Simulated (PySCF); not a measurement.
# How strong are the bonds of `COB(Br)Br` (CH3BBr2O)?

Parent: `COB(Br)Br` (CH3BBr2O). Optimised structure (Å), atoms numbered from 1:
```
C    -1.0131   -0.6050   -0.0115
O    -0.2334    0.5665   -0.0901
B     1.0798    0.6933    0.0519
Br    1.8339    2.4458   -0.0969
Br    2.2425   -0.8049    0.3994
H    -0.3911   -1.4970    0.1532
H    -1.5743   -0.7142   -0.9501
H    -1.7274   -0.4966    0.8172
```

Level of theory: M06-2X/def2-TZVP single points in PySCF, grid level 3; every species was optimised with PBE0-D3(BJ)/def2-SVP. Zero-point and thermal terms (298.15 K, 1 bar) come from unscaled GFN2-xTB harmonic frequencies, with soft modes damped to free rotors in the entropy. These were taken at the GFN2-xTB minima.

| bond | r / Å | radicals | BDE(298 K) / eV | BDFE / eV | D₀ / eV | Dₑ / eV |
| --- | --- | --- | --- | --- | --- | --- |
| C1–O2 | 1.409 | CH3• + `[O]B(Br)Br` | 3.99 | 3.44 | 3.91 | 4.17 |
| C1–H | 1.100 | `[CH2]OB(Br)Br` + H• | 4.24 | 3.89 | 4.18 | 4.56 |
| B3–Br4 | 1.914 | `CO[B]Br` + Br• | 4.31 | 3.88 | 4.28 | 4.35 |
| O2–B3 | 1.327 | `C[O]` + `Br[B]Br` | 5.83 | 5.29 | 5.80 | 6.05 |

Homolysis to relaxed radicals in the gas phase; the table need not hold every single bond outside rings.

Weakest of these: C1–O2 (3.99 eV); strongest: O2–B3 (5.83 eV).

Known limits: thermal terms of BBr2O• come from a GFN2-xTB structure of other bonding; spin-orbit coupling is left out of the energies, which matters for open shells on the heavier atoms; atoms from Ga to Kr are treated without relativity; the order of C1–H and B3–Br4 is undecided: the gaps lie inside the method's error (some 10 kJ/mol, one structure a species).

Structures, frequencies and single points took 6.2 min of wall time on 1 thread of Arm Neoverse V2 (shared host), launched as `OMP_NUM_THREADS=1 python redox_run.py task.json out`.
